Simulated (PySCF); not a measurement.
Atom-mapped SMILES (the numbers label the heavy atoms): `[OH:1][SiH2:2][c:3]1[n:4][cH:5][o:6][n:7]1`. Each H is labelled by its parent atom.

Geometry: PBE0-D3(BJ)/def2-SVP; GIAO shifts from PySCF 2.14.0 with density-fitted response routines, gas phase, non-relativistic, averaged over equivalent atoms.

At PBE0/def2-TZVP (247 basis functions, 44 s wall time on 1 thread of an Arm Neoverse V1, shared host):
```csv
atoms,δ (ppm)
O6,428.1
O1,10.2
Si2,-30.8
C3,172.9
C5,168.8
N7,401.9
N4,282.4
H(C5),8.69
H(Si2),5.66
H(O1),1.98
```

Referencing at the same level of theory: ¹⁷O (332.57 ppm) vs H2O; ²⁹Si (331.56 ppm) and ¹³C (186.65 ppm) and ¹H (31.48 ppm) against TMS; NH3 for ¹⁵N (265.93 ppm).

Q: Predict the values at PBE0/IGLO-III on the same geometry.

A: 
| atoms | δ at PBE0/IGLO-III | change |
| --- | --- | --- |
| O6 | 428.8 | +0.7 |
| O1 | 6.5 | -3.7 |
| Si2 | -33.6 | -2.8 |
| C3 | 177.2 | +4.3 |
| C5 | 172.1 | +3.3 |
| N7 | 405.4 | +3.5 |
| N4 | 283.4 | +1.0 |
| H(C5) | 8.74 | +0.05 |
| H(Si2) | 5.59 | -0.07 |
| H(O1) | 2.06 | +0.08 |

Scale: ¹⁷O (σ = 327.19 ppm) against H2O; TMS for ²⁹Si (σ = 345.34 ppm) and ¹³C (σ = 183.78 ppm) and ¹H (σ = 31.37 ppm); ¹⁵N (σ = 260.55 ppm) vs NH3 (reference shieldings calculated alike).

The largest change is at C3 (substituted aromatic carbon next to a ring nitrogen). Cost: 294 basis functions, 47 s wall time on 1 thread of an Arm Neoverse V1, shared host.

Unscaled 17O shifts of doubly bonded oxygen tend to come out too high, by tens of ppm or more. Experimental scales use liquid or dissolved standards, which lie at an offset from isolated NH3 (liquid NH3: subtract about 20 ppm) and H2O (liquid H2O: subtract about 36 ppm). Unscaled 15N shifts of sp2 nitrogen often come out too high even then, by a few to some tens of ppm.
